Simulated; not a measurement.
## Molecular dynamics of CH4B2O

Input file:

```yaml
crystal:
  periodic: [false, false, false]
  atoms:
    - { symbol: B, position_ang: [-0.584618, 0.694298, -0.623202] }
    - { symbol: C, position_ang: [0.670154, 0.315532, 0.298871] }
    - { symbol: B, position_ang: [-0.13248, -1.071128, 0.265541] }
    - { symbol: O, position_ang: [-1.179001, -0.59358, -0.566242] }
    - { symbol: H, position_ang: [-1.027644, 1.613797, -1.210749] }
    - { symbol: H, position_ang: [0.755886, 0.819172, 1.255659] }
    - { symbol: H, position_ang: [1.649265, 0.331209, -0.168017] }
    - { symbol: H, position_ang: [-0.059361, -2.166401, 0.69214] }
magnetization:
  spin_polarized: true
basis:
  gaussian: { orbitals: "6-31G" }
hamiltonian:
  xc: hf
md:
  timestep: 0.5
  n_steps: 150
  ensemble: nve_milne
  temperature: 300.0
  initial_velocities: maxwell_boltzmann
  seed: 246710
```

Command:

```bash
$ dft run input.yaml --threads 1 --pin off --max-ram 2048MiB --backend cpu --events-out ev --progress --plain --runs-dir out
```

It starts from a relaxed structure.

Output, in part (one step line in 6, the closing report, with atoms numbered from 0):

```
md step     0: t =     0.00 fs  T =   300.0 K  F+E_penalty+E_count = -4473.61186658 eV  E_kin = 0.232668 eV  conserved = -4473.37919859 eV  (29 SCF iters)
md step     6: t =     3.00 fs  T =   192.1 K  F+E_penalty+E_count = -4473.52818834 eV  E_kin = 0.148976 eV  conserved = -4473.37921244 eV  (28 SCF iters)
md step    12: t =     6.00 fs  T =    83.4 K  F+E_penalty+E_count = -4473.44390499 eV  E_kin = 0.064704 eV  conserved = -4473.37920106 eV  (28 SCF iters)
md step    18: t =     9.00 fs  T =    36.9 K  F+E_penalty+E_count = -4473.40786593 eV  E_kin = 0.028646 eV  conserved = -4473.37922042 eV  (28 SCF iters)
md step    24: t =    12.00 fs  T =   139.5 K  F+E_penalty+E_count = -4473.48742607 eV  E_kin = 0.108208 eV  conserved = -4473.37921816 eV  (28 SCF iters)
md step    30: t =    15.00 fs  T =   253.2 K  F+E_penalty+E_count = -4473.57558246 eV  E_kin = 0.196381 eV  conserved = -4473.37920130 eV  (28 SCF iters)
md step    36: t =    18.00 fs  T =   213.6 K  F+E_penalty+E_count = -4473.54485854 eV  E_kin = 0.165649 eV  conserved = -4473.37920981 eV  (26 SCF iters)
md step    42: t =    21.00 fs  T =   137.5 K  F+E_penalty+E_count = -4473.48589821 eV  E_kin = 0.106677 eV  conserved = -4473.37922074 eV  (30 SCF iters)
md step    48: t =    24.00 fs  T =    71.3 K  F+E_penalty+E_count = -4473.43455200 eV  E_kin = 0.055336 eV  conserved = -4473.37921583 eV  (27 SCF iters)
md step    54: t =    27.00 fs  T =   140.3 K  F+E_penalty+E_count = -4473.48800662 eV  E_kin = 0.108801 eV  conserved = -4473.37920528 eV  (26 SCF iters)
md step    60: t =    30.00 fs  T =   196.0 K  F+E_penalty+E_count = -4473.53121718 eV  E_kin = 0.152001 eV  conserved = -4473.37921597 eV  (27 SCF iters)
md step    66: t =    33.00 fs  T =   169.3 K  F+E_penalty+E_count = -4473.51050326 eV  E_kin = 0.131285 eV  conserved = -4473.37921849 eV  (28 SCF iters)
md step    72: t =    36.00 fs  T =   137.9 K  F+E_penalty+E_count = -4473.48613498 eV  E_kin = 0.106925 eV  conserved = -4473.37920982 eV  (28 SCF iters)
md step    78: t =    39.00 fs  T =   100.0 K  F+E_penalty+E_count = -4473.45673900 eV  E_kin = 0.077524 eV  conserved = -4473.37921527 eV  (37 SCF iters)
md step    84: t =    42.00 fs  T =   169.6 K  F+E_penalty+E_count = -4473.51071445 eV  E_kin = 0.131501 eV  conserved = -4473.37921310 eV  (54 SCF iters)
md step    90: t =    45.00 fs  T =   177.4 K  F+E_penalty+E_count = -4473.51675967 eV  E_kin = 0.137547 eV  conserved = -4473.37921255 eV  (37 SCF iters)
md step    96: t =    48.00 fs  T =   167.7 K  F+E_penalty+E_count = -4473.50929664 eV  E_kin = 0.130086 eV  conserved = -4473.37921062 eV  (38 SCF iters)
md step   102: t =    51.00 fs  T =   109.9 K  F+E_penalty+E_count = -4473.46443104 eV  E_kin = 0.085218 eV  conserved = -4473.37921267 eV  (37 SCF iters)
md step   108: t =    54.00 fs  T =    92.5 K  F+E_penalty+E_count = -4473.45097205 eV  E_kin = 0.071761 eV  conserved = -4473.37921105 eV  (26 SCF iters)
md step   114: t =    57.00 fs  T =   177.4 K  F+E_penalty+E_count = -4473.51678327 eV  E_kin = 0.137573 eV  conserved = -4473.37921060 eV  (26 SCF iters)
md step   120: t =    60.00 fs  T =   202.4 K  F+E_penalty+E_count = -4473.53618902 eV  E_kin = 0.156972 eV  conserved = -4473.37921672 eV  (26 SCF iters)
md step   126: t =    63.00 fs  T =   178.8 K  F+E_penalty+E_count = -4473.51788501 eV  E_kin = 0.138674 eV  conserved = -4473.37921062 eV  (28 SCF iters)
md step   132: t =    66.00 fs  T =    79.7 K  F+E_penalty+E_count = -4473.44100808 eV  E_kin = 0.061795 eV  conserved = -4473.37921263 eV  (28 SCF iters)
md step   138: t =    69.00 fs  T =    81.7 K  F+E_penalty+E_count = -4473.44259616 eV  E_kin = 0.063381 eV  conserved = -4473.37921514 eV  (37 SCF iters)
md step   144: t =    72.00 fs  T =   162.9 K  F+E_penalty+E_count = -4473.50557559 eV  E_kin = 0.126364 eV  conserved = -4473.37921139 eV  (37 SCF iters)
md step   150: t =    75.00 fs  T =   212.1 K  F+E_penalty+E_count = -4473.54371164 eV  E_kin = 0.164501 eV  conserved = -4473.37921109 eV  (54 SCF iters)
Total energy: -4473.54371164 eV, -164.3996991260 hartree
Atom 0 at    -0.555583     0.685062    -0.663860 Å, force    -0.151966    -0.173641     0.385043 eV/Å
Atom 1 at     0.641990     0.325446     0.308758 Å, force     1.105220     0.085501     0.678936 eV/Å
Atom 2 at    -0.100784    -1.106224     0.217175 Å, force    -0.463676     0.886102     0.390795 eV/Å
Atom 3 at    -1.201805    -0.569658    -0.508879 Å, force    -0.184551    -0.346978    -0.479425 eV/Å
Atom 4 at    -0.895046     1.572110    -1.350682 Å, force    -0.147340     0.022981    -0.128572 eV/Å
Atom 5 at     0.611211     0.802507     1.319342 Å, force     0.019192    -0.451103    -0.960645 eV/Å
Atom 6 at     1.663104     0.414125    -0.076279 Å, force    -0.297121     0.050727     0.280033 eV/Å
Atom 7 at    -0.014880    -2.213349     0.603071 Å, force     0.120242    -0.073590    -0.166164 eV/Å
Dipole moment:     0.350976     0.138220     0.118234 e Å
```

All steps were run. The conserved energy stayed within 0.0096 meV per atom of its start (net change -0.0015 meV per atom), so the integration is sound. The temperature averaged 0.48 of the 300 K drawn at the start: a run that starts near a minimum puts about half its kinetic energy into the potential. A run of 0.075 ps of so small a system gives no equilibrium averages. Limits of this set-up: no polarisation functions.

The same pairs are bonded in the first frame and the last. Pairs count as bonded within 1.25 times the sum of covalent radii (0.12 Å more for H–H).

Last frame:

```xyz
8
Properties=species:S:1:pos:R:3
B -0.556 0.685 -0.664
C 0.642 0.325 0.309
B -0.101 -1.106 0.217
O -1.202 -0.570 -0.509
H -0.895 1.572 -1.351
H 0.611 0.802 1.319
H 1.663 0.414 -0.076
H -0.015 -2.213 0.603
```

Run time: 79 s on 1 CPU thread of a shared host.
